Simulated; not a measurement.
The gradient vanishes at this geometry of ClH3Si, reached from a start meant as SiH3Cl.

```xyz
5

Si     2.1863     0.0621     0.0815
Cl     0.1942     0.0057     0.0074
H     -0.7405    -0.8578    -0.8869
H     -0.8145     1.1375    -0.3238
H     -0.8255    -0.3474     1.1219
```
Charge 0, spin multiplicity 1.

Problem. Is this stationary point a minimum or a saddle point for PBE-D3(BJ)/def2-TZVP, restricted? Give the evidence from the Hessian.

Solution. Saddle of order 2, 610i, 607i cm⁻¹. Modes (cm⁻¹): 610i, 607i, 543, 569, 571, 1072, 1074, 1184, 1358. The lowest imaginary mode moves mainly H5, H4. Stepping along it and relaxing lowers the energy by 1.57 kcal/mol: one Cl–H bond shortens and the other two stretch so far that they count as broken by distance (that point against this one: Cl–H 1.33/1.82 against 1.55/1.56 Å; Cl–Si 2.06 against 1.99 Å; sorted bond angles differing by up to 9°), and the point group is then Cs (minimum). The finite-difference Hessian keeps the D3 coordination weights fixed. Another start of this set ends 244.5 kcal/mol lower than that Cs minimum, at the intended structure (SMILES [SiH3]Cl; C3v), which has the hydrogens on Si rather than on Cl.
